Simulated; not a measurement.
Species: C$_{2}$H$_{3}$ClF$_{2}$, charge 0, singlet. C2H3ClF2 (1-chloro-1,1-difluoroethane, SMILES CC(F)(F)Cl).
B3LYP-D3(BJ)/def2-TZVP minimum from the program:
```
C
F 1 1.3523
F 1 1.3523 2 106.75
C 1 1.5033 2 111.02 3 -121.13
H 4 1.0875 1 109.73 2 -60.46
H 4 1.0875 5 109.61 1 120.56
H 4 1.0903 5 109.72 6 120.54
Cl 1 1.7983 2 107.81 3 115.61
```
Charge 0, spin multiplicity 1.

Atomisation energy term by term, kcal/mol (programs: the program). UHF or UKS for unpaired electrons; spin-orbit terms are left out. Correlated methods leave the cores frozen. Rows without X2C or -DK are non-relativistic. CBS(X,Y): correlation extrapolated as X^-3, Hartree-Fock from the larger set. A bracket is a step between two methods taken in the basis named. '+ core + X2C': CCSD(T) terms for core correlation (cc-pwCVTZ, 1s frozen past Ne) and scalar relativity (cc-pVTZ-DK). Where a partner has so few electrons that a lower coupled-cluster level is exact, that level stands in.

```json
[
 {"term": "Hartree-Fock", "basis": "cc-pV(Q+d)Z", "kcal/mol": "509.83"},
 {"term": "CCSD correlation", "basis": "CBS(cc-pV(T+d)Z,cc-pV(Q+d)Z)", "kcal/mol": "192.65"},
 {"term": "(T)", "basis": "CBS(cc-pV(T+d)Z,cc-pV(Q+d)Z)", "kcal/mol": "15.56"},
 {"term": "CCSDT(Q) - CCSD(T)", "basis": "cc-pV(D+d)Z", "kcal/mol": "0.68"},
 {"term": "core correlation", "basis": "cc-pwCVTZ", "kcal/mol": "2.45"},
 {"term": "scalar relativity", "basis": "X2C, cc-pVTZ-DK", "kcal/mol": "-0.84"},
 {"term": "minus zero-point energy", "basis": "B3LYP-D3(BJ)/def2-TZVP, harmonic", "kcal/mol": "-31.58"},
 {"term": "sum: D0", "basis": "", "kcal/mol": "688.7"}
]
```
